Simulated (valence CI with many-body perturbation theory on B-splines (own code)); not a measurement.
Questions on Ts LXVII

Level of theory: configuration interaction combined with many-body perturbation theory (CI+MBPT): five valence electrons over a frozen Dirac-Fock core [Kr] 4d10, a basis of 7 s, 7 p, 7 d, 7 f, 4 g, 2 h functions for each j, with the one-electron correlation potential Σ1 (screened to all orders), the two-electron term Σ2, the three-electron term Σ3, Breit, model QED; selected single and double excitations, second order for the rest, scaled by the run's own slope (own B-spline code, finite nucleus).

No measured spectrum was set against this ion. As an estimate, large intervals hold to a few tenths of a per cent, small ones and those within an open d or f shell to about a per cent. Among the levels kept, up to 980 cm⁻¹ of a level comes from second order outside the variational space, and about a tenth of that is noise between levels of different J, which matters for small intervals. Only levels of the ground parity were solved; by the run's estimate the other parity begins above the list, which can be wrong where configurations are misplaced. The start configuration was taken from a lighter ion of the sequence.

Levels are named by their leading jj configuration (3d3/2^4 stands for four electrons in 3d with j = 3/2), which in mixed levels can hold well under half, so a name can repeat and another be missing.

Rates and lifetimes use the calculated energies. Strong lines usually hold to 10 to 20 %, long lifetimes can be off by a factor of two.

Q: What is the ground level?

A: (4f5/2^5) J=5/2, composition 33 % 4f5 4G° + 24 % 4f5 2F° + 12 % 4f5 6H°, g = 0.795.

Q: Name the longest-lived excited levels whose lifetime is computed, and their main decay.

A: (4f5/2^4 4f7/2) J=11/2 at 476890 cm⁻¹ lives 39.8 ms, mostly by M1 to (4f5/2^4 4f7/2) J=9/2; (4f5/2^4 4f7/2) J=13/2 at 484120 cm⁻¹ lives 2.38 ms, mostly by M1 to (4f5/2^4 4f7/2) J=15/2. The lifetime of (4f5/2^4 4f7/2) J=15/2 is too uncertain to give, and may be longer. The lifetime of (4f5/2^3 4f7/2^2) J=21/2 is too uncertain to give, and may be longer.

Q: How well does LS coupling describe the low levels?

A: Among the lowest 20 levels the leading LS term, summed over configurations, holds 30 % on average. For single configurations the figures are 30 % in LS and 98 % in jj coupling. Terms mix most in the J = 9/2 level at 539720 cm⁻¹, where the leading one holds 21 %.

Q: What is the ionisation energy?

A: 4561.3 eV.

Time and hardware: the run behind this took 4.1 min of wall time on one thread of Intel Xeon at 2.3 GHz. The host was shared with other jobs, which can slow a run.
